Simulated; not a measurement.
Ionisation ladder of molybdenum, from Mo XXIII to Mo XLII. Each ion is in the ground configuration listed by NIST, and IE = E(next ion) - E(this ion), with E = 0 for the bare nucleus. All-electron calculation, scalar-relativistic Kohn-Sham, BLYP, spin-polarised, spherical densities, finite nucleus; open shells are filled with parallel spins first (spin-orbit coupling, left out, can overturn this in heavy ions); Fermi nuclear charge, rms radius 4.4091 fm. Program: a radial shooting solver on a logarithmic mesh with Libxc functionals.

species     configuration  E (hartree)  IE, Delta-SCF (eV)  <r> HOMO (bohr)  IE, NIST (eV)       kind  error (eV)
Mo XXIII         [Ar] 3d2  -3763.16009              1016.7            0.349           1019     theory        -2.3
Mo XXIV          [Ar] 3d1  -3725.79775              1080.5            0.344           1082     theory        -1.5
Mo XXV               [Ar]  -3686.08897              1272.6            0.377           1263  semi-emp.        +9.6
Mo XXVI      [Ne] 3s2 3p5  -3639.32091              1330.6            0.374           1320  semi-emp.       +11.0
Mo XXVII     [Ne] 3s2 3p4  -3590.42311              1388.2            0.370           1385  semi-emp.        +3.1
Mo XXVIII    [Ne] 3s2 3p3  -3539.40857              1464.9            0.366           1462  semi-emp.        +2.9
Mo XXIX      [Ne] 3s2 3p2  -3485.57510              1525.8            0.363           1537  semi-emp.       -11.2
Mo XXX       [Ne] 3s2 3p1  -3429.50437              1586.0            0.360           1587  semi-emp.        -1.0
Mo XXXI          [Ne] 3s2  -3371.22165              1730.1            0.368           1730  semi-emp.        0.0
Mo XXXII         [Ne] 3s1  -3307.64270              1796.6            0.366         1790.9  semi-emp.        +5.7
Mo XXXIII            [Ne]  -3241.61886              4293.9            0.131           4259  semi-emp.       +34.9
Mo XXXIV     [He] 2s2 2p5  -3083.82103              4462.7            0.129           4430  semi-emp.       +32.7
Mo XXXV      [He] 2s2 2p4  -2919.81870              4629.7            0.128           4618  semi-emp.       +11.7
Mo XXXVI     [He] 2s2 2p3  -2749.68216              4858.3            0.126           4800  semi-emp.       +58.3
Mo XXXVII    [He] 2s2 2p2  -2571.14225              5036.3            0.125           5084  semi-emp.       -47.7
Mo XXXVIII   [He] 2s2 2p1  -2386.05992              5211.8            0.124           5287  semi-emp.       -75.2
Mo XXXIX         [He] 2s2  -2194.52842              5550.4            0.144           5548  semi-emp.        +2.4
Mo XL            [He] 2s1  -1990.55619              5722.4            0.143         5713.2     theory        +9.3
Mo XLI               [He]  -1780.26010               23854           0.0349        23810.7     theory       +43.2
Mo XLII               1s1   -903.64739               24589           0.0346        24572.2     theory       +17.3

Reference values: NIST Atomic Spectra Database (exp. = measured, semi-emp. = semi-empirical, theory = theoretical value adopted there). Errors are taken from the NIST values before rounding. The ionisation energy per charge of the ion left behind rises most, in proportion, at Mo XLI ([He]), from 143.06 to 581.80 eV. Against the entries that are not theoretical the mean signed error is +0.1 % and the largest -1.4 %. Open shells are spherical and high-spin; term and fine-structure splittings are not resolved.

Timing: 20 timed runs behind this took 0.03 to 0.12 s of wall time each (median 0.08 s), on one thread (processor not recorded).
